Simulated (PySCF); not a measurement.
Gas-phase reaction: 4 CF3Br + 4 Cl = 2 Br2 + 3 CF4 + CCl4

Method: PySCF energies (xtb for GFN2) plus ideal-gas RRHO corrections (1 bar). † marks an energy on the PBE0/def2-TZVP geometry and frequencies; other levels use their own. 6-31G* has spherical d functions here. Open shells (unrestricted): Cl (multiplicity 2, electronic degeneracy 6); the rest are closed-shell singlets. GFN2 has no spin-polarisation term. Spin-orbit splitting is ignored; it lowers the true energy and changes the entropy of Cl. B3LYP is the form with VWN-RPA correlation. Br: all electrons, no relativistic terms. The harmonic model lacks anharmonicity and excited electronic states, which grow with temperature; levels with a mode under 35 cm⁻¹ are left out.

ΔH° and ΔS° at 298 K: B3LYP/6-31G* -640 kJ, -279 J/K; GFN2-xTB -861 kJ, -278 J/K; HF/6-31G* -390 kJ, -279 J/K; HF/def2-TZVP† -417 kJ, -279 J/K.

Q: With the heat capacities included, give log10 K (1 bar) at 500, 1000, 1600, 2000, 2500 K from B3LYP/6-31G*, GFN2-xTB, HF/6-31G*, HF/def2-TZVP†.

A: 
| T (K) | B3LYP/6-31G* | GFN2-xTB | HF/6-31G* | HF/def2-TZVP† |
|---|---|---|---|---|
| 500 | 52.2 | 75.4 | 26.1 | 28.8 |
| 1000 | 18.4 | 30.1 | 5.4 | 6.7 |
| 1600 | 5.7 | 13.0 | -2.5 | -1.7 |
| 2000 | 1.4 | 7.3 | -5.2 | -4.5 |
| 2500 | -2.1 | 2.7 | -7.4 | -6.8 |
